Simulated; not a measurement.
`CC[SiH2]C` + `[NH2][ZnH]` → `C[SiH2][NH][ZnH]` + ethane  (ligand exchange at the Si–C bond)

Isolated molecules relaxed with PBE0-D4/def2-TZVP; ΔE leaves out vibrations. CBS: MP2 limit from def2 TZ/QZ plus the TZ coupled-cluster correction, frozen cores. This one scheme is used for every species. DFT in def2-TZVPP. HSE06 is defined as in plane-wave codes. Scalar relativity is left out up to krypton. One conformer a species, not always the lowest.

Is it downhill or uphill in electronic energy at CCSD(T)/CBS, and by how much? (Best estimate.)

The calculation gave: Downhill: ΔE = -77.4 kJ/mol.

What do these levels give: BHLYP-D4, B2PLYP, r2SCAN, PBE0, HSE06, BHLYP, CAM-B3LYP, HF/def2-SVP, SCS-MP2/def2-TZVPP, CCSD(T)/def2-TZVPP, MP2/def2-QZVPP, MP2/CBS(def2)? (An estimate is asked.)

The calculation gave: BHLYP-D4 -84.1, B2PLYP -79.6, r2SCAN -77.5, PBE0 -72.7, HSE06 -72.8, BHLYP -83.0, CAM-B3LYP -78.8, HF/def2-SVP -98.3, SCS-MP2/def2-TZVPP -81.9, CCSD(T)/def2-TZVPP -78.9, MP2/def2-QZVPP -79.2, MP2/CBS(def2) -78.4 kJ/mol.

Largest T1 diagnostic among the species: 0.016.

At CCSD(T), def2-SVP lies −13.3 kJ/mol from the extrapolated value and def2-TZVPP −1.5 kJ/mol. From PBE to PBE0 (25 % exact exchange), in def2-TZVPP and without D4, ΔE moves by −4.4 kJ/mol. In def2-TZVPP, CCSD(T) changes the Hartree–Fock value by +11.5 kJ/mol (the triples alone add +1.0 kJ/mol) and MP2 by +10.5 kJ/mol.

Wall times of runs on species here (5 to 14 atoms): CCSD(T)/def2-SVP single point (2 runs), 0.5 to 2.6 s each on 2 to 4 threads; BHLYP-D4/def2-TZVPP single point (4 runs), 0.65 to 3 s each on 2 to 4 threads; CCSD(T)/def2-TZVPP single point (2 runs), 6 to 76 s each on 2 to 4 threads; CCSD(T)/def2-QZVPP single point, 4.8 min on 2 threads. The processor was Intel Xeon Platinum 8488C (where recorded). Some hosts were shared with other jobs. The program was a development build.
